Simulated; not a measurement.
The numbers below are computed, except where a source is named.
Pt10+, configuration [Kr] 4d10 4f14 5s2 5p(1/2: 2, 3/2: 3) 5d(3/2: 1, 5/2: 0) (not the ground configuration).

Code: a radial shooting solver on a logarithmic mesh with Libxc functionals. Model: Dirac Kohn-Sham, BLYP, spin-unpolarised, spherical densities, finite nucleus; Fermi nuclear charge, rms radius 5.427 fm.

Energy parts (hartree):
part                       energy
total                 -18415.8030
kinetic                21062.4992
electron-nucleus      -45860.8576
Hartree                 6734.6175
exchange-correlation    -352.0621

Orbitals (lengths in bohr, moments of r in powers of bohr; r(90%) holds 90 % of the orbital's charge):
| orbital | occ. | eigenvalue (hartree) | <r^4> | r(90%) | small-component weight |
|---|---|---|---|---|---|
| 1s1/2 | 2 | -2883.181 | 4.523e-07 | 0.0313 | 8.75e-02 |
| 2s1/2 | 2 | -511.4551 | 0.00006620 | 0.112 | 2.00e-02 |
| 2p1/2 | 2 | -490.6405 | 0.00003942 | 0.0984 | 2.01e-02 |
| 2p3/2 | 4 | -427.0834 | 0.00006030 | 0.110 | 1.79e-02 |
| 3s1/2 | 2 | -124.9648 | 0.002414 | 0.275 | 6.66e-03 |
| 3p1/2 | 2 | -115.5870 | 0.002108 | 0.266 | 6.61e-03 |
| 3p3/2 | 4 | -101.6109 | 0.002885 | 0.288 | 5.98e-03 |
| 3d3/2 | 4 | -85.93967 | 0.001921 | 0.261 | 5.87e-03 |
| 3d5/2 | 6 | -82.92546 | 0.002112 | 0.267 | 5.70e-03 |
| 4s1/2 | 2 | -31.77726 | 0.05463 | 0.595 | 2.25e-03 |
| 4p1/2 | 2 | -27.79035 | 0.05850 | 0.607 | 2.16e-03 |
| 4p3/2 | 4 | -24.45501 | 0.07938 | 0.655 | 1.91e-03 |
| 4d3/2 | 4 | -17.90848 | 0.09549 | 0.688 | 1.72e-03 |
| 4d5/2 | 6 | -17.28670 | 0.1047 | 0.704 | 1.65e-03 |
| 4f5/2 | 6 | -8.90249 | 0.1848 | 0.808 | 1.29e-03 |
| 4f7/2 | 8 | -8.77275 | 0.1942 | 0.818 | 1.26e-03 |
| 5s1/2 | 2 | -9.73475 | 1.222 | 1.29 | 6.09e-04 |
| 5p1/2 | 2 | -8.37940 | 1.573 | 1.38 | 5.43e-04 |
| 5p3/2 | 3 | -7.72114 | 2.064 | 1.48 | 4.85e-04 |
| 5d3/2 | 1 | -5.70316 | 3.791 | 1.73 | 3.69e-04 |
| 5d5/2 | 0 | -5.60290 | 4.068 | 1.76 | 3.58e-04 |

The highest occupied level is 5d3/2 at -155.19 eV. The density falls to 0.001 e/bohr^3 at r = 2.34 bohr.

The run behind this took 0.17 s on one thread (processor not recorded).
